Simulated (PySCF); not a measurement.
One of the candidates below gave these computed data.

All candidates are C5H11OP.

| technique | computed result |
| --- | --- |
| 13C NMR | chemical shifts (computed TMS as zero) by class: 39.7 (2 C), 27.5 (1 C), 10.4 (1 C), 7.1 (1 C) ppm [GIAO PBE0/pcSseg-1] |
| UV, first state | lowest singlet excitation: 7.25 eV (171 nm, f = 0.027) [TDDFT CAM-B3LYP/def2-SVPD] |
| 1H NMR | chemical shifts (computed TMS as zero) by class: 2.57 (2 H), 2.30 (2 H), 1.87 (1 H), 1.46 (2 H), 1.29 (3 H), 1.20 (1 H) ppm [GIAO PBE0/pcSseg-1] |
| UV, strongest line | among the 8 lowest singlet transitions: S6 at 7.93 eV (156 nm, f = 0.066) [TDDFT CAM-B3LYP/def2-SVPD] |
| Triplet | lowest triplet excitation (Tamm–Dancoff): 7.02 eV [TDA CAM-B3LYP/def2-SVPD] |
| NMR, other nuclei | isotropic shieldings of nuclei other than C and H, by class: 182 (1 O), 295 (1 P) ppm [GIAO PBE0/pcSseg-1] |
| Rotational structure | rotational constants A, B, C: 3.374, 1.752, 1.527 GHz [GFN2-xTB] |

Gas-phase values; electronic properties from PySCF, density fitting. Levels stand in brackets. Geometry: GFN2-xTB, one conformer, isolated molecule. Each NMR value is the plain mean over a class of atoms that symmetry, rotation or inversion makes alike.

**Question.** Which candidate is it?
A. `CC(C)[C@@H]1C[P@@H]1=O`
B. `CC(C)P1(=O)CC1`
C. `CCP1(=O)CCC1`
D. `C=C[P@](C)(=O)CC`

**Answer.** C. It is `CCP1(=O)CCC1`. Numbering: `[CH3:1][CH2:2][P:3]1(=[O:4])[CH2:5][CH2:6][CH2:7]1`. 5 carbons fall into 4 classes; from least to most shielded: ring sp3 carbon bound to phosphorus [C5/C7] (39.7 ppm, 2 C), chain sp3 carbon bound to phosphorus [C2] (27.5 ppm), four-membered-ring carbon [C6] (10.4 ppm), methyl carbon [C1] (7.1 ppm). Hydrogen classes from least to most shielded: 2 H on 2 like atoms (sp3 carbon bound to phosphorus), C5/C7 (2.57 ppm), 2 H on 2 like atoms (sp3 carbon bound to phosphorus), C5/C7 (2.30 ppm), 1 H on a four-membered-ring carbon, C6 (1.87 ppm), 2 H on an sp3 carbon bound to phosphorus, C2 (1.46 ppm), 3 H on a methyl carbon, C1 (1.29 ppm, a mean of values up to 0.8 ppm apart in this geometry), 1 H on a four-membered-ring carbon, C6 (1.20 ppm). The other shieldings belong to: 182 ppm, phosphoryl oxygen [O4]; 295 ppm, phosphoryl phosphorus [P3]. The optimised geometry has point group C1 and is an asymmetric top.

The others, at the same levels:
- `CC(C)[C@@H]1C[P@@H]1=O` fails: it has 5 carbon classes against 4; its computed 13C shifts are 31.5 (1 C), 31.2 (1 C), 26.7 (1 C), 23.0 (1 C), 14.4 (1 C) ppm, 1H shifts are 7.04 (1 H), 1.86 (1 H), 1.23 (3 H), 1.21 (3 H), 1.11 (1 H), 0.89 (1 H), 0.67 (1 H) ppm and rotational constant A is 3.657 GHz (against 3.374 GHz).
- `C=C[P@](C)(=O)CC` fails: it has 5 carbon classes against 4; its computed 13C shifts are 143.8 (1 C), 141.7 (1 C), 29.9 (1 C), 16.7 (1 C), 7.2 (1 C) ppm, 1H shifts are 6.81 (1 H), 6.52 (1 H), 6.31 (1 H), 1.58 (1 H), 1.36 (3 H), 1.27 (3 H), 1.24 (1 H) ppm and lowest singlet excitation is 6.28 eV (197 nm, f = 0.004) (against 7.25 eV).
- `CC(C)P1(=O)CC1` fails: it has 3 carbon classes against 4; its computed 13C shifts are 34.0 (1 C), 18.1 (2 C), 8.2 (2 C) ppm, 1H shifts are 2.46 (1 H), 1.53 (2 H), 1.16 (6 H), 0.96 (2 H) ppm and lowest singlet excitation is 6.51 eV (190 nm, f = 0.013) (against 7.25 eV).

Each candidate is one conformer, not necessarily the lowest. Dipoles, sizes and rotational constants follow the conformer. The torsions of the flexible species, by atom-mapped SMILES:
- `[CH3:1][CH2:2][P:3]1(=[O:4])[CH2:5][CH2:6][CH2:7]1`: C1–C2–P3–O4 56°
- `[CH3:1][CH:2]([CH3:3])[C@@H:4]1[CH2:5][P@@H:6]1=[O:7]`: C1–C2–C4–C5 157°
- `[CH2:1]=[CH:2][P@:3]([CH3:4])(=[O:5])[CH2:6][CH3:7]`: C1–C2–P3–C4 126°, C2–P3–C6–C7 180°
- `[CH3:1][CH:2]([CH3:3])[P:4]1(=[O:5])[CH2:6][CH2:7]1`: C1–C2–P4–O5 -172°

Wall times with 18 atoms in the input: PBE0/pcSseg-1 NMR shielding (4 runs), 25 to 73 s each; TDDFT B3LYP/def2-SVPD, 54 s; TDDFT CAM-B3LYP/def2-SVPD (3 runs), 58 s to 2.3 min each. They ran on one thread of Arm Neoverse V1 or Arm Neoverse V2 (where recorded). Each time covers all that its run computed. Some hosts were shared with other jobs, which can slow a run.
